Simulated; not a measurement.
Calculated with an electronic-structure code (gas phase, PBE0-D4/def2-TZVP geometries, no zero-point term in ΔE). CCSD(T)/CBS adds triple-zeta CCSD(T) − MP2 to the extrapolated MP2 energy (def2 sets, frozen cores). Functionals use def2-TZVPP. B3LYP here is the variant with VWN-RPA as its local correlation; programs differ in this. Scalar relativity is left out up to krypton. One conformer a species, not always the lowest.

`[SiH3]C1=CS1` + `NC[O][ZnH]` → `[SiH3]C[O][ZnH]` + `NC1=CS1`  (formal exchange of groups at the Si–C bond)

`[SiH3]C1=CS1`:

Cartesian coordinates in Å:
```
Si 0.179 1.040 -0.744
C -0.136 -0.407 0.336
C 0.038 -1.544 0.900
S -1.499 -0.915 1.560
H 1.453 0.821 -1.474
H -0.951 1.174 -1.695
H 0.265 2.253 0.105
H 0.651 -2.422 1.013
```

`NC[O][ZnH]`:

Cartesian coordinates in Å:
```
N -0.284 -0.327 1.182
C -0.702 -0.746 -0.126
O -0.120 -0.105 -1.223
Zn 1.093 1.188 -1.103
H 0.693 -0.505 1.370
H -0.519 0.633 1.393
H -1.790 -0.611 -0.177
H -0.499 -1.822 -0.201
H 2.128 2.294 -1.113
```

`[SiH3]C[O][ZnH]`:

```xyz
10

Si    0.571   -0.992    0.594
C    -1.097   -0.281    0.075
O    -0.973    1.107   -0.106
Zn    0.319    1.973   -0.982
H     0.975   -0.470    1.926
H     0.658   -2.480    0.600
H     1.549   -0.453   -0.409
H    -1.456   -0.787   -0.834
H    -1.854   -0.476    0.847
H     1.308    2.859   -1.710
```

`NC1=CS1`:

```xyz
7

N     0.737   -0.993   -0.121
C    -0.127    0.009    0.100
C    -0.442    1.254    0.130
S    -1.766    0.131    0.813
H     0.339   -1.911   -0.228
H     1.529   -0.795   -0.712
H    -0.270    2.305    0.018
```

| level | ΔE (kcal/mol) | difference from CCSD(T)/CBS |
| --- | --- | --- |
| PBE-D4 | 6.7 | -4.7 |
| r2SCAN-D4 | 8.2 | -3.2 |
| PBE0-D4 | 7.2 | -4.2 |
| B3LYP-D4 | 8.7 | -2.7 |
| B2PLYP | 10.4 | -1.0 |
| PBE | 7.0 | -4.4 |
| B3LYP | 9.1 | -2.3 |
| HF/def2-TZVPP | 12.2 | 0.8 |
| MP2/def2-TZVPP | 11.9 | 0.5 |
| CCSD/def2-TZVPP | 11.9 | 0.5 |
| HF/def2-QZVPP | 12.1 | 0.7 |
| MP2/def2-QZVPP | 11.6 | 0.2 |
| SCS-MP2/def2-QZVPP | 12.3 | 0.9 |
| HF/CBS(def2) | 12.1 | 0.7 |
| MP2/CBS(def2) | 11.5 | 0.1 |
| CCSD/CBS(def2) | 11.4 | 0.0 |
| CCSD(T)/CBS | 11.4 | 0 |

Largest T1 diagnostic among the species: 0.017.

Wall-clock times of runs on species here (7 to 10 atoms): PBE-D4/def2-TZVPP single point (4 runs), 2.1 to 3 s each on 2 to 4 threads; PBE0-D4/def2-TZVPP single point (4 runs), 2.4 to 3.6 s each on 2 to 4 threads; r2SCAN-D4/def2-TZVPP single point (4 runs), 4.5 to 6 s each on 2 to 4 threads; MP2/def2-QZVPP single point (2 runs), 14 to 25 s each on 2 threads; CCSD(T)/def2-TZVPP single point (2 runs), 37 to 65 s each on 2 threads; PBE0-D4/def2-TZVP vibrational analysis (2 runs), 75 s to 2.1 min each on 2 threads. The processor was Arm Neoverse V1. The hosts were shared, so the times are rough. The program was a development build.
